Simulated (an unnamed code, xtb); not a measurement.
## C3H8LiO+: which of two structures lies lower

We compare I, a singlet given by its coordinates, with II, a singlet given by its coordinates. Both are isolated ions in the gas phase, relaxed with B3LYP-D3(BJ)/6-311G**.

I (Å):

```xyz
13

C    -0.0574   -1.5204    0.3124
C     1.1616   -1.1628    1.1029
C    -0.1539   -1.4952   -1.0273
Li   -0.9190    0.6051   -0.6693
O    -1.5656    2.3381   -0.6693
H    -0.9126   -1.8780    0.8860
H     1.5243   -2.0552    1.6235
H     0.9372   -0.4311    1.8858
H     1.9697   -0.7861    0.4732
H    -1.0380   -1.8692   -1.5369
H     0.6993   -1.2310   -1.6497
H    -2.4492    2.6278   -0.4091
H    -1.0969    3.1341   -0.9505
```

Close contacts (Å): C1–C2 1.50, C1–C3 1.34, C1–Li4 2.49, C3–Li4 2.26, Li4–O5 1.85, C1–H6 1.09, C2–H7 1.10, C2–H8 1.09, C2–H9 1.09, C3–H10 1.09, C3–H11 1.09, O5–H12 0.97, O5–H13 0.97.

II (Å):

```xyz
13

C    -1.6637   -0.8341   -0.4422
C    -2.4968   -0.8072   -1.7085
C    -1.9808    0.2733    0.5434
Li   -0.6019   -3.3997    0.5495
O    -1.8481   -2.1543    0.2335
H    -2.7792   -2.2270    0.4806
H    -0.5984   -0.8297   -0.6885
H    -3.5649   -0.8475   -1.4740
H    -2.3143    0.1229   -2.2507
H    -2.2489   -1.6403   -2.3684
H    -3.0382    0.2548    0.8244
H    -1.3743    0.1907    1.4468
H    -1.7794    1.2438    0.0853
```

Close contacts (Å): C1–C2 1.52, C1–C3 1.52, C1–O5 1.49, Li4–O5 1.79, C1–H7 1.09, C2–H8 1.09, C2–H9 1.09, C2–H10 1.09, C3–H11 1.09, C3–H12 1.09, C3–H13 1.09, O5–H6 0.97.

Estimate which is lower in electronic energy at CCSD(T)/def2-SVP + ΔMP2/def2-TZVPP, and by roughly how much.

The CCSD(T)/def2-SVP + ΔMP2/def2-TZVPP calculation puts structure II lower, by 0.064 eV.

Level by level:

```json
{"level": "B3LYP-D3(BJ)/6-311G**", "geometry": "B3LYP-D3(BJ)/6-311G**", "E(II) − E(I) (eV)": "−0.041", "departure from the last row (eV)": "+0.023", "job, with rough time for the two": "optimisation, 3.9 min"}
{"level": "HF/def2-SVP", "geometry": "B3LYP-D3(BJ)/6-311G**", "E(II) − E(I) (eV)": "−0.141", "departure from the last row (eV)": "−0.077", "job, with rough time for the two": "part of the CCSD(T) run"}
{"level": "MP2/def2-SVP", "geometry": "B3LYP-D3(BJ)/6-311G**", "E(II) − E(I) (eV)": "−0.223", "departure from the last row (eV)": "−0.158", "job, with rough time for the two": "part of the CCSD(T) run"}
{"level": "CCSD(T)/def2-SVP", "geometry": "B3LYP-D3(BJ)/6-311G**", "E(II) − E(I) (eV)": "−0.198", "departure from the last row (eV)": "−0.134", "job, with rough time for the two": "single point"}
{"level": "CCSD(T)/def2-SVP + ΔMP2/def2-TZVPP", "geometry": "B3LYP-D3(BJ)/6-311G**", "E(II) − E(I) (eV)": "−0.064", "departure from the last row (eV)": "", "job, with rough time for the two": "single point, 30 s"}
```

None of the levels shown reverses the order. The largest departure from CCSD(T)/def2-SVP + ΔMP2/def2-TZVPP is that of MP2/def2-SVP, 0.158 eV. Levels run at GFN2-xTB geometries aren't shown. The last row adds to CCSD(T) the change of the MP2 difference between the two basis sets, here +0.134 eV, a large step that makes the value less sure.

With harmonic frequencies from B3LYP-D3(BJ)/6-311G** (ideal gas, rigid rotor, one conformer each, 298.15 K, 1 atm): on the last row, ΔE + ΔZPE = +0.057 eV. A mode under 50 cm⁻¹ makes harmonic enthalpies and free energies unreliable, so none is given. The zero-point term alone reverses the order.

The correlated steps freeze 4 core orbitals; the last core shell of Li is correlated, in a basis made for valence electrons. Programs: unnamed code; the last row on 2 threads of Arm Neoverse V1 on a shared host.

Run times: on 2 threads of Arm Neoverse V1. The machines were shared, so the times are rough. The unnamed code was a development build.
